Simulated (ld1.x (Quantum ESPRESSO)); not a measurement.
## Building the ultrasoft potential for beryllium (LDA (PZ), scalar-relativistic).

ld1.x (Quantum ESPRESSO) 7.5 input, shortened:

```
&input
   title='Be', zed=4., rel=1, dft='PZ', iswitch=3,
   config='[He] 2s2 2p0'
 /
 &inputp
   pseudotype=3, tm=.true., lloc=-2, rcloc=3.10,
   nlcc=.false.,
   which_augfun='PSQ', rmatch_augfun_nc=.true.
 /
4
1S  1  0   2.00   0.00  0.65  0.75  0.0
2S  2  0   2.00   0.00  0.65  0.75  0.0
2P  2  1   0.00   0.00  2.35  3.10  0.0
2P  2  1   0.00   0.20  2.35  3.10  0.0
 &test
   configts(1)='1s2 2s2 2p0'
 /
```

All-electron outer shells of the reference configuration (LDA (PZ), scalar-relativistic, ld1.x):

```
shell  level (eV)  outermost node (bohr)  outermost maximum (bohr)
   1s     -104.93                      –                      0.27
   2s       -5.61                   0.60                      2.04
   2p       -2.10                      –                      2.28
```

Problem. Does this generation succeed?

Solution. No. ld1.x (Quantum ESPRESSO) 7.5 stopped with "run_pseudo: Errors in PS-KS equation": the pseudo-atom solver did not find the valence states with the expected number of nodes, which is the usual sign of a ghost state. Before that it printed "Warning: n=1, l=0 expected 0 nodes, found 1".

Time and hardware: the run behind this lasted 0.37 s of wall time on one thread (processor not recorded).
